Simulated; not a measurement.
Hf3+, 69 electrons, occupied as [Xe] 4f14 5d1. Calculated with a radial shooting solver on a logarithmic mesh with Libxc functionals: scalar-relativistic Kohn-Sham, RPBE, spin-polarised, spherical densities, finite nucleus; open shells are filled with parallel spins first (spin-orbit coupling, left out, can overturn this in heavy ions); Fermi nuclear charge, rms radius 5.347 fm.

Unscreened Slater integrals over Kohn-Sham orbitals (cm^-1). They are taken over the spin-up orbitals.

\begin{tabular}{lr}
integral & value \\ \hline
F0(5d,5d) & 102430 \\
F2(5d,5d) & 53398 \\
F4(5d,5d) & 35185 \\
F0(5d,4f) & 131640 \\
F2(5d,4f) & 30818 \\
F4(5d,4f) & 14686 \\
G1(5d,4f) & 13620 \\
G3(5d,4f) & 11163 \\
G5(5d,4f) & 8523.9 \\
F0(5d,5p) & 118880 \\
F2(5d,5p) & 57176 \\
G1(5d,5p) & 66963 \\
G3(5d,5p) & 41249 \\
F0(5d,5s) & 123540 \\
G2(5d,5s) & 41652 \\
F0(4f,4f) & 302760 \\
F2(4f,4f) & 143440 \\
F4(4f,4f) & 89911 \\
F6(4f,4f) & 64661 \\
F0(4f,5p) & 181110 \\
F2(4f,5p) & 59258 \\
G2(4f,5p) & 28829 \\
G4(4f,5p) & 22557 \\
F0(4f,5s) & 205040 \\
G3(4f,5s) & 35207 \\
F0(5p,5p) & 149280 \\
F2(5p,5p) & 80576 \\
F0(5p,5s) & 160070 \\
G1(5p,5s) & 106640 \\
F0(5s,5s) & 174370 \\
\end{tabular}

Derived for the open shells (J is the average intra-shell exchange parameter used in DFT+U). 5d: Racah B = F2/49 - 5 F4/441 = 690.8 cm^-1, C = 35 F4/441 = 2792 cm^-1, C/B = 4.04, F4/F2 = 0.659, J = (F2 + F4)/14 = 6327 cm^-1.

The calculation behind this took 0.4 s (wall time) on one thread of Arm Neoverse N1. The host was shared, so the time is rough.
